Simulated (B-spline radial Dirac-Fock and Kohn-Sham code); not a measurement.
**EELS cross sections of the Ts N4 edge**

System: the Ts atom, configuration 1s2 2s2 2p6 3s2 3p6 3d10 4s2 4p6 4d10 4f14 5s2 5p6 5d10 5f14 6s2 6p6 6d10 7s2 7p5 (predicted ground configuration). Level of theory: the first Born approximation with generalised oscillator strengths from a Dirac-Hartree-Slater potential (longitudinal and transverse terms; continuum final states only, so no white lines or fine structure); a radial finite-basis atomic code. The edge is taken at 1965.0 eV (orbital energy of the model).

Generalised oscillator strength df/dE of the whole subshell in 10⁻³ per eV, against momentum transfer:

```tsv
q (1/a₀)	15 eV above	30 eV above	100 eV above	300 eV above
0.0400	1.70	1.37	1.22	1.13
0.0527	1.70	1.37	1.22	1.13
0.0695	1.70	1.37	1.22	1.13
0.0916	1.70	1.37	1.22	1.13
0.121	1.70	1.37	1.22	1.13
0.159	1.70	1.37	1.22	1.13
0.210	1.70	1.37	1.23	1.13
0.277	1.70	1.37	1.23	1.13
0.365	1.70	1.37	1.23	1.13
0.481	1.69	1.36	1.24	1.13
0.634	1.69	1.36	1.25	1.14
0.836	1.67	1.36	1.28	1.15
1.10	1.64	1.35	1.31	1.17
1.45	1.59	1.33	1.38	1.19
1.91	1.52	1.31	1.48	1.24
2.52	1.39	1.26	1.63	1.31
3.33	1.21	1.19	1.83	1.41
4.39	0.970	1.07	2.02	1.52
5.78	0.706	0.906	2.06	1.58
7.62	0.491	0.699	1.78	1.44
10.0	0.341	0.459	1.14	1.01
13.2	0.185	0.219	0.495	0.473
17.5	0.0686	0.0788	0.168	0.164
23.0	0.0303	0.0331	0.0605	0.0605
30.3	0.0102	0.00956	0.0138	0.0146
40.0	0.00138	0.00121	0.00140	0.00155
```

As q goes to zero the values tend to the optical oscillator strength. At 300 eV above the edge the largest value on this grid is at q = 5.78 per a₀; a free electron at rest would take up the loss of 2265 eV at q = 12.9 per a₀, where the Bethe ridge forms once the loss is well above the edge energy.

Values without a named source are computed, but for edge energies of neutral atoms, which are taken from tables.
